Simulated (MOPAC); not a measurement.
Input file for MOPAC: PM7 on AsC+, 2S+1 = 3, a spin state set in the input, which need not be the lowest, a point of a bond scan (R = 1.616 Å). Charge +1.

```
PM7 1SCF PRECISE CHARGE=1 UHF MS=1 THREADS=1
CAs

C      0.00000000 1     0.00000000 1     0.00000000 1
As     0.00000000 1     0.00000000 1     1.61587300 1
```

Program output:

```
*******************************************************************************
 **                                                                           **
 **                              MOPAC v23.2.5                                **
 **                                                                           **
 *******************************************************************************
 ** MOPAC's Digital Object Identifier: https://doi.org/10.5281/zenodo.6511958 **
 **                                                                           **
 ** Please cite the open-source release paper for use of this MOPAC version:  **
 ** J. E. Moussa and J. J. P. Stewart (2026)                                  **
 ** MOPAC: An open-source semiempirical molecular orbital program             **
 ** J. Open Source Softw., 11(119), 8025, https://doi.org/10.21105/joss.08025 **
 *******************************************************************************

                              PM7 CALCULATION RESULTS

 *******************************************************************************
 *  PM7        - The PM7 Hamiltonian to be used
 *  UHF        - UNRESTRICTED HARTREE-FOCK CALCULATION
 *
 *
 *
 *                 CHARGE ON SYSTEM = +1
 *
 *
 *
 *  MS=        - IN MECI, MAGNETIC COMPONENT OF SPIN =  1.0
 *  PRECISE    - TIGHTER CRITERIA TO BE USED
 *  1SCF       - DO 1 SCF AND THEN STOP
 *  THREADS=1  - MULTI-THREADING NOT USED
 *  T=         - A TIME OF 172800.0 SECONDS REQUESTED
 *  DUMP=N     - RESTART FILE WRITTEN EVERY 7200.0 SECONDS REQUESTED
 *******************************************************************************
PM7 1SCF PRECISE CHARGE=1 UHF MS=1 THREADS=1
 CAs

   ATOM   CHEMICAL          X               Y               Z
  NUMBER   SYMBOL      (ANGSTROMS)     (ANGSTROMS)     (ANGSTROMS)

     1       C          0.00000000  *   0.00000000  *   0.00000000  *
     2      As          0.00000000  *   0.00000000  *   1.61587300  *



          CARTESIAN COORDINATES

    NO.       ATOM           X           Y           Z

     1         C          0.0000      0.0000      0.0000
     2        As          0.0000      0.0000      1.6159

 General Reference for PM7:
 "Optimization of Parameters for Semiempirical Methods VI: More Modifications to the
 NDDO Approximations and Re-optimization of Parameters", J. J. P. Stewart, J. Mol. Mod., 1:32, 19 (2013)
 https://link.springer.com/article/10.1007/s00894-012-1667-x

           Empirical Formula: C As  =     2 atoms



      MOLECULAR POINT GROUP   :   C*v


          UHF CALCULATION, NO. OF ALPHA ELECTRONS =    5
                           NO. OF BETA  ELECTRONS =    3

 -------------------------------------------------------------------------------
 PM7 1SCF PRECISE CHARGE=1 UHF MS=1 THREADS=1
 CAs



     1SCF WAS SPECIFIED, SO BFGS WAS NOT USED
     SCF FIELD WAS ACHIEVED


                              PM7 CALCULATION
                                                       MOPAC v23.2.5 Linux




          FINAL HEAT OF FORMATION =        346.78439 KCAL/MOL =    1450.94587 KJ/MOL


          COSMO AREA              =         77.63 SQUARE ANGSTROMS
          COSMO VOLUME            =         61.81 CUBIC ANGSTROMS

          IONIZATION POTENTIAL    =         16.327769 EV
          ALPHA SOMO LUMO (EV)    =        -16.328 -8.645
          BETA  SOMO LUMO (EV)    =        -16.766 -9.525
          NO. OF ALPHA ELECTRONS  =          5
          NO. OF BETA  ELECTRONS  =          3
          MOLECULAR WEIGHT        =         86.9326         POINT GROUP:  C*v

          MOLECULAR DIMENSIONS (Angstroms)

            Atom       Atom       Distance
           As     2    C     1     1.61587
           As     2    C     1     0.00000
            C     1   As     2     0.00000


          SCF CALCULATIONS        =          1





   ATOM   CHEMICAL          X               Y               Z
  NUMBER   SYMBOL      (ANGSTROMS)     (ANGSTROMS)     (ANGSTROMS)

     1       C          0.00000000  *   0.00000000  *   0.00000000  *
     2      As          0.00000000  *   0.00000000  *   1.61587300  *

                             CARTESIAN COORDINATES

   1    C        0.000000000     0.000000000     0.000000000
   2   As        0.000000000     0.000000000     1.615873000


           Empirical Formula: C As  =     2 atoms



      MOLECULAR POINT GROUP   :   C*v


          ALPHA EIGENVALUES
 -30.06897 -21.58124 -17.90395 -17.25970 -16.32777  -8.64494  -8.53805  -8.14133
  -7.86033  -7.77383  -6.45944  -5.95734  -3.09412


           BETA EIGENVALUES
 -29.15071 -19.40729 -16.76638  -9.52465  -7.96946  -7.62045  -7.40311  -7.33397
  -7.16995  -7.15329  -5.45627  -4.84247  -2.75162


              NET ATOMIC CHARGES AND DIPOLE CONTRIBUTIONS

  ATOM NO.   TYPE          CHARGE      No. of ELECS.   s-Pop       p-Pop       d-Pop
    1          C           0.507507        3.4925     1.52800     1.96450
    2         As           0.492493        4.5075     1.69103     2.36538     0.45110
 DIPOLE           X         Y         Z       TOTAL
 POINT-CHG.     0.000     0.000    -2.867     2.867
 HYBRID         0.000     0.000     1.665     1.665
 SUM            0.000     0.000    -1.202     1.202


          ATOMIC ORBITAL ELECTRON POPULATIONS

     Atom    s        px        py        pz      x^2-y^2     xz        z^2       yz        xy
    1  C   1.52800   0.83943   0.32869   0.79638
    2 As   1.69103   0.92199   0.62397   0.81942   0.00766   0.23858   0.15751   0.04735   0.00000


                    (SZ)    =    1.000000
                    (S**2)  =    2.054527


          ATOMIC ORBITAL SPIN POPULATIONS

    Atom   Total    s     px     py     pz   x^2-y^2  xz     z^2    yz     xy
         Atomic
    1  C  0.8621  0.138 -0.075  0.329  0.470
    2 As  1.1379  0.049  0.179  0.624  0.203  0.007 -0.104  0.133  0.047  0.000

 **********************
 *                    *
 * JOB ENDED NORMALLY *
 *                    *
 **********************




 == MOPAC DONE ==
```

The run finished.

Cost: very roughly 0.04 core-seconds.
